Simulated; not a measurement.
Values are calculated unless marked as measured or tabulated.
Species: Ga. Configuration: [Ar] 3d10 4s2 4p1. Code: a radial shooting solver on a logarithmic mesh with Libxc functionals. Model: scalar-relativistic Kohn-Sham, r2SCAN, spin-unpolarised, spherical densities, finite nucleus; meta-GGA in the generalised Kohn-Sham scheme; Fermi nuclear charge, rms radius 3.9973 fm.

Unscreened Slater integrals over Kohn-Sham orbitals (cm^-1).

F0(4p,4p): 60090
F2(4p,4p): 30001
F0(4p,4s): 69196
G1(4p,4s): 42102
F0(4p,3d): 80630
F2(4p,3d): 13257
G1(4p,3d): 5117.9
G3(4p,3d): 4133.3
F0(4p,3p): 81346
F2(4p,3p): 10579
G0(4p,3p): 2281.0
G2(4p,3p): 2561.0
F0(4s,4s): 84018
F0(4s,3d): 108330
G2(4s,3d): 10499
F0(4s,3p): 109950
G1(4s,3p): 5588.5
F0(3d,3d): 253790
F2(3d,3d): 116710
F4(3d,3d): 72489
F0(3d,3p): 270880
F2(3d,3p): 127480
G1(3d,3p): 156950
G3(3d,3p): 95421
F0(3p,3p): 292360
F2(3p,3p): 146090

Derived for the open shells (J is the average intra-shell exchange parameter used in DFT+U). 4p: J = F2/5 = 6000 cm^-1.

Cost: the run behind this took 0.15 s of wall time on one thread (processor not recorded).
